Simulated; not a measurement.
Start from `N#COCF` and change one atom or group to get `NBOCF`.

PBE0-D4/def2-TZVP geometries, multiplicity 1. Each molecule was computed in one conformer, which needn't be the lowest.

```csv
property,`N#COCF`
HOMO energy (B3LYP/def2-TZVPP) / eV,-8.86
LUMO energy (B3LYP/def2-TZVPP) / eV,0.21
size of the dipole moment (ωB97M-V/def2-TZVPP) / D,4.24
HOMO energy (PBE/def2-TZVPP) / eV,-7.65
HOMO–LUMO gap (ωB97M-V/def2-TZVPP) / eV,13.74
HOMO–LUMO gap (B3LYP/def2-TZVPP) / eV,9.07
```

(1) Give the same properties after the change, and the shifts. (Estimate.)

Results:

(1) Computed: 
```tsv
property	`NBOCF`	shift
HOMO energy (B3LYP/def2-TZVPP) / eV	-7.87	0.99
LUMO energy (B3LYP/def2-TZVPP) / eV	0.70	0.49
size of the dipole moment (ωB97M-V/def2-TZVPP) / D	2.14	-2.10
HOMO energy (PBE/def2-TZVPP) / eV	-6.69	0.96
HOMO–LUMO gap (ωB97M-V/def2-TZVPP) / eV	12.90	-0.84
HOMO–LUMO gap (B3LYP/def2-TZVPP) / eV	8.57	-0.50
```

With PBE0 the HOMO rises by 0.97 eV and the LUMO rises by 0.39 eV, so the gap narrows by about 0.58 eV. PBE moves the HOMO by 0.96 eV and ωB97M-V by 0.93 eV. Dipoles are sizes alone; their direction can turn.

B3LYP here is the variant with VWN-RPA as its local correlation; programs differ in this.

Positive LUMOs are unbound, so they and the gaps depend on the basis.

Wall times of runs on species here (7 to 10 atoms): PBE0-D4/def2-TZVPP single point (2 runs), 1.6 to 1.8 s each; wB97M-V/def2-TZVPP single point (2 runs), 6 to 6.5 s each; PBE0-D4/def2-TZVP relaxation (2 runs), 19 to 23 s each. They ran on 2 to 4 threads of AMD EPYC 7R13 or Arm Neoverse V2. The hosts were shared, and the program was a development build.
